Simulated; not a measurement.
Exchange energies: the exact (Fock) value of the Kohn-Sham orbitals and density-functional approximations, in hartree. Species: Lu+ [Xe] 4f14 6s2; Ag [Kr] 4d10 5s1; Zn+ [Ar] 3d10 4s1; Kr [Kr]. Method: non-relativistic Kohn-Sham, r2SCAN, spin-polarised, spherical densities, point nucleus; meta-GGA in the generalised Kohn-Sham scheme; computed with a radial shooting solver on a logarithmic mesh with Libxc functionals. Every spin shell is full or empty, so the densities are truly spherical. Functionals are evaluated on that one density, not self-consistently.

functional       Lu+        Ag       Zn+        Kr
exact       -282.343  -143.939  -69.3789  -93.8003
LDA          -271.54   -136.82   -65.417   -88.609
B88          -283.16   -144.02   -69.630   -93.853
revPBE       -282.24   -143.57   -69.445   -93.578
RPBE         -282.35   -143.65   -69.503   -93.644
PW91         -283.10   -143.97   -69.592   -93.813
PW86         -282.04   -143.76   -69.694   -93.829
OPTX         -287.87   -145.66   -70.065   -94.617
WC           -281.09   -142.71   -68.842   -92.888
B86b         -283.00   -143.98   -69.643   -93.853
G96          -284.23   -144.46   -69.787   -94.100
EV93         -281.64   -143.62   -69.724   -93.772
APBE         -283.74   -144.45   -69.916   -94.193
revTPSS      -280.35   -142.67   -69.052   -93.042
r2SCAN       -282.35   -143.85   -69.519   -93.793
MS2          -281.06   -143.17   -69.306   -93.399

Timing: 4 timed runs behind this needed 0.17 to 0.28 s of wall time each, on one thread (processor not recorded).
